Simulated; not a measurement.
A search over several starts for the lowest SCF solution of C2H6BeSe⁺, that is BeMe(SeMe) with one electron fewer at the given spin, in a small basis.

```yaml
crystal:
  periodic: [false, false, false]
  atoms:
    - {symbol: Be, position_ang: [0.263305, -0.846462, 0.348742]}
    - {symbol: C, position_ang: [0.320509, -0.834490, 2.023253]}
    - {symbol: H, position_ang: [-0.678008, -0.739083, 2.486999]}
    - {symbol: H, position_ang: [0.937469, -0.009015, 2.422805]}
    - {symbol: H, position_ang: [0.759966, -1.767411, 2.423148]}
    - {symbol: Se, position_ang: [0.204430, -0.867631, -1.690250]}
    - {symbol: C, position_ang: [-0.373714, 1.011097, -1.947895]}
    - {symbol: H, position_ang: [-1.384627, 1.165123, -1.550616]}
    - {symbol: H, position_ang: [-0.382811, 1.178165, -3.032471]}
    - {symbol: H, position_ang: [0.333471, 1.709696, -1.483716]}
basis:
  gaussian: {orbitals: def2-SVP}
total_charge: 1
magnetization: {spin_polarized: true, initial_magnetization: 1}
hamiltonian: {xc: pbe0, dispersion: d4}
output: {orbitals: {seedname: orbitals}}
```

```sh
$ dft run in.yaml --threads 4 --pin off --events-out ev --progress --plain --max-ram 3916MiB
```

Shortened log:

```
Functional definition: PBE0
1042 factors; integrals over basis functions are off by at most 1.2e-3 eV
mean field evaluation 1: about -67880.0491 eV, gradient 5.2e1 eV
mean field evaluation 2: about -67860.2910 eV, gradient 6.9e1 eV
mean field evaluation 4: about -67893.6406 eV, gradient 5.1e0 eV
mean field evaluation 8: about -67893.9243 eV, gradient 1.5e-1 eV
mean field evaluation 16: about -67893.9245 eV, gradient 1.2e-4 eV
mean field -67893.92445657 eV, -2495.0557036239 hartree, gradient 1.4e-5 eV, S^2 0.753309; 2 other end points of the search recorded, 0 dependent functions left out
reference -67893.92448737 eV, -2495.0557047558 hartree; 28, 27 occupied and 71, 72 virtual orbitals, 1042 factors
Total energy: -67894.04195028 eV, -2495.0600214384 hartree
```

Hardware: 4 threads of AMD EPYC 7R43 on a shared host. Wall time 2.6 s.
